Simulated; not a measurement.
`[F][Zn][N]([SiH3])[SiH3]` + H₂O → `[OH][Zn][N]([SiH3])[SiH3]` + H–F at 298.15 K and 1 bar (formal hydrolysis of a Zn–F bond).

Computed with an electronic-structure code on PBE0-D4/def2-TZVP structures; ΔE is electronic, products minus reactants. CCSD(T)/CBS is the MP2 limit (def2-TZVPP, def2-QZVPP) plus CCSD(T) − MP2 in def2-TZVPP, frozen cores. This one scheme is used for every species. Scalar relativity is left out up to krypton. One conformer a species, not always the lowest.

| species | CCSD(T)/CBS energy (Eh) | H − E (kJ/mol) | S (J/(mol·K)) |
| --- | --- | --- | --- |
| `[F][Zn][N]([SiH3])[SiH3]` | -2514.72709 | 179.2 | 402.0 |
| H₂O | -76.37941 | 66.4 | 188.7 |
| `[OH][Zn][N]([SiH3])[SiH3]` | -2490.69892 | 209.9 | 420.5 |
| H–F | -100.39570 | 33.5 | 173.6 |

H − E and S are ideal-gas, rigid-rotor, harmonic terms from PBE0-D4/def2-TZVP, for one conformer and one mirror image of each species. 1 Eh = 2625.50 kJ/mol, R = 8.31446 J/(mol·K).

Task: By hand: ΔE, ΔH, ΔS and ΔG.

Result: ΔE = (-2490.69892) + (-100.39570) − (-2514.72709) − (-76.37941) = 0.01188 Eh = 31.2 kJ/mol. Δ(H − E) = 209.9 + 33.5 − 179.2 − 66.4 = -2.2, so ΔH = 29.0 kJ/mol. ΔS = 420.5 + 173.6 − 402.0 − 188.7 = 3.4 J/(mol·K). ΔG = 29.0 − 298.15 × (3.4)/1000 = 28.0 kJ/mol.

Task: By hand: the equilibrium constant, and the temperature at which ΔG would vanish if ΔH and ΔS stayed fixed.

Result: log₁₀ K = −ΔG/(RT ln 10) = -4.9. ΔG = 0 at ΔH/ΔS = 8529 K, far beyond where these terms or the molecules hold.

The number of gas molecules stays the same, so ΔS is small and ΔH decides. A doubt of 5 kJ/mol in ΔE shifts log₁₀ K by 0.9 here. Other conformers and mirror images would add mixing entropy, several J/(mol·K) or more a flexible species. Modes under 60 cm⁻¹, often nearly free rotors, make the harmonic entropy too high. These are equilibria of isolated gas molecules and say nothing of rates. Largest T1 diagnostic: 0.016 (customary marks: 0.02 for closed shells, 0.045 for open ones).

Wall-clock times of runs on species here (2 to 12 atoms): CCSD(T)/def2-TZVPP single point (2 runs), 0.25 to 0.3 s each on 2 threads; CCSD(T)/def2-QZVPP single point (2 runs), 0.75 to 1.4 s each on 2 threads; PBE0-D4/def2-TZVPP single point (4 runs), 0.15 to 3.3 s each on 2 to 4 threads; PBE0-D4/def2-TZVP relaxation (4 runs), 0.76 to 31 s each on 2 to 4 threads; PBE0-D4/def2-TZVP vibrational analysis (4 runs), 0.8 s to 2.6 min each on 2 to 4 threads. They ran on AMD EPYC 9R45 or Intel Xeon 6975P-C (where recorded). Some hosts were shared, so the times are rough. The program was a development build.
